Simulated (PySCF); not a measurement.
Dipole response of Fr⁺ (francium, charge +1)

[Rn], closed-shell 1S. Calculation: PySCF 2.14, in aug-cc-pwCVTZ-X2C (12s11p9d5f, 125 functions); the spin-free X2C one-electron Hamiltonian (Gaussian nucleus). Coupled (time-dependent) response in atomic units; α is the mean over directions.

```
method  mean α (bohr³)  C₆ (like pair)  S(−4)
  TPSS           20.38           209.1  56.23
```

S(−4) is the Cauchy moment in α(ω) = α(0) + S(−4) ω² + …

α(iu) at TPSS:

| u (hartree) | α(iu) (bohr³) |
| --- | --- |
| 0 | 20.38 |
| 0.0500 | 20.24 |
| 0.100 | 19.83 |
| 0.200 | 18.39 |
| 0.300 | 16.48 |
| 0.500 | 12.59 |
| 0.750 | 8.907 |
| 1.00 | 6.520 |
| 1.50 | 3.936 |
| 2.00 | 2.674 |
| 3.00 | 1.503 |
| 5.00 | 0.6773 |

For an ion, C₆ is the dispersion term alone; charge-induced terms of lower order in 1/R come first.

Spin-orbit coupling, which splits the p, d and f shells strongly at this Z, is absent.

Time and hardware: the PySCF run behind this took 48 s (wall time) on 2 threads of Arm Neoverse V2. The host was shared with other jobs, which can slow a run. Work shared with other runs, such as the integrals, isn't counted.
